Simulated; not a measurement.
The same redistribution along the group Al, Ga, In.

Program: an electronic-structure code. Geometries: PBE0-D4/def2-TZVP. ΔE: electronic, gas phase. CBS: MP2 limit from def2 TZ/QZ plus the TZ coupled-cluster correction, frozen cores. DFT in def2-TZVPP. Elements past krypton have def2 core potentials. For Br, Ga, In outer-core shells are correlated without core-valence functions, which leaves a few kJ/mol of doubt a bond. Scalar relativity is left out up to krypton. One conformer a species, not always the lowest.

| reaction | PBE0-D4 (kcal/mol) | B2PLYP (kcal/mol) | ωB97M-V (kcal/mol) | ωB97X-V (kcal/mol) |
| --- | --- | --- | --- | --- |
| `[Cl][Al]([Cl])[Br]` + `CO[SiH](O)S` → `[OH][Al]([Cl])[Br]` + `CO[SiH](S)Cl` | 6.0 | 6.0 | 6.2 | 6.2 |
| `[Cl][Ga]([Cl])[Br]` + `CO[SiH](O)S` → `[OH][Ga]([Cl])[Br]` + `CO[SiH](S)Cl` | 14.1 | 14.3 | 14.5 | 14.1 |
| `[Cl][In]([Cl])[Br]` + `CO[SiH](O)S` → `[OH][In]([Cl])[Br]` + `CO[SiH](S)Cl` | 21.2 | 21.4 | 21.7 | 21.3 |

**Question.** Give the CCSD(T)/CBS values in the same order. (Estimate.)

**Answer.** The calculation gave: 6.4, 13.9, 20.8 kcal/mol.

Largest T1 diagnostic: 0.013, for `[OH][In]([Cl])[Br]`.

Wall-clock times of runs on species here: PBE0-D4/def2-TZVP vibrational analysis (7 runs), 38 s to 3.5 min each. They ran on 2 to 4 threads of AMD EPYC 7R13 (where recorded), plus one NVIDIA H100 GPU for one of the runs. Some shared hosts and GPUs; development build.
